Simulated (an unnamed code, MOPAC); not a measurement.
Molecule: bis(ethenyl)borinic acid, C$_{4}$H$_{7}$BO (charge 0, singlet). SMILES: C(B(C=C)O)=C
Geometry: optimised at B3LYP-D3(BJ)/def2-TZVP (unnamed code).

Property: enthalpy of formation at 298 K, in kcal/mol. Conventions: 6-311+G** with 5d; six Cartesian d functions in 6-31G* and its kin unless marked 5d; LANL2DZ all-electron up to Ne; no spin-orbit coupling; non-relativistic; no dispersion term unless named; frozen cores in correlated levels; open shells spin-unrestricted. Ab initio and DFT rows: single points at B3LYP-D3(BJ) geometries (unnamed code), with unscaled harmonic terms from B3LYP/6-31G* (unnamed code) at its own minima, enthalpies of formation by atomisation with measured atoms. Semi-empirical rows: MOPAC heats of formation at their own minima for 298 K. The Hartree-Fock reference of C=CB(O)C=C is unstable towards a lower, spin-broken solution.

```tsv
level	program	enthalpy of formation at 298 K (kcal/mol)
AM1	MOPAC	-44.7
MNDO	MOPAC	-60.6
SVWN5/6-31G*	unnamed code	-234.7
PBE/6-31G*	unnamed code	-73.4
PBE/def2-SVP	unnamed code	-86.0
PBE/6-311+G**	unnamed code	-66.6
BLYP/6-31G*	unnamed code	-32.8
B3LYP/6-31G*	unnamed code	-34.0
B3LYP/cc-pVDZ	unnamed code	-18.9
B3LYP/6-311+G**	unnamed code	-29.6
PBE0/6-31G*	unnamed code	-46.2
MP2/STO-3G	unnamed code	-39.5
MP2/3-21G	unnamed code	118.0
MP2/LANL2DZ	unnamed code	144.9
B3LYP/def2-TZVPD	unnamed code	-36.6
```

No value to compare with is used here. The 14 habitual levels span -234.7 (SVWN5/6-31G*) to 144.9 kcal/mol (MP2/LANL2DZ); B3LYP/def2-TZVPD gives -36.6.

The levels are drawn from those run, B3LYP/6-31G* more often than the rest, none by its result; left out are runs that failed, that the program found above a lower state of the same kind, or whose <S^2> lies over 0.5 above the pure value.
